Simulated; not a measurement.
C2H5NO2Si can be A, `O=CN1CO[SiH2]1`, or B, `N=C1OC([SiH3])O1`.

Computed with an electronic-structure code on PBE0-D4/def2-TZVP structures; ΔE is electronic, products minus reactants. CCSD(T)/CBS adds triple-zeta CCSD(T) − MP2 to the extrapolated MP2 energy (def2 sets, frozen cores). Functionals use def2-TZVPP. B3LYP here is the variant with VWN-RPA as its local correlation; programs differ in this. Each species was taken in one conformer, which may not be the lowest.

(1) Which is lower in electronic energy at CCSD(T)/CBS, and by how much? (Estimate.)

(2) Give E(B) − E(A) in kJ/mol with CCSD(T)/def2-TZVPP, PBE-D4, HF/def2-TZVPP, B3LYP-D4, B3LYP, MP2/def2-TZVPP, PBE0-D4. (Estimate.)

Largest T1 diagnostic: 0.015.

## Answers

(1) The program gave: A, by 234.1 kJ/mol.

(2) The program gave: CCSD(T)/def2-TZVPP 227.8, PBE-D4 208.8, HF/def2-TZVPP 247.8, B3LYP-D4 229.8, B3LYP 227.4, MP2/def2-TZVPP 242.6, PBE0-D4 221.1. None reverses the order clearly.

In def2-TZVPP, CCSD(T) changes the Hartree–Fock value by −20.0 kJ/mol (the triples alone add −4.6 kJ/mol) and MP2 changes it by −5.2 kJ/mol. From PBE to PBE0 (25 % exact exchange), in def2-TZVPP and without D4, E(B) − E(A) moves by +12.6 kJ/mol.

Wall-clock times of runs on species here (11 atoms): PBE-D4/def2-TZVPP single point (2 runs), 2.4 to 3 s each; CCSD(T)/def2-TZVPP single point (2 runs), 3.3 to 4.6 min each. They ran on 4 threads of Arm Neoverse V1 or Arm Neoverse V2. The hosts were shared, and the program was a development build.
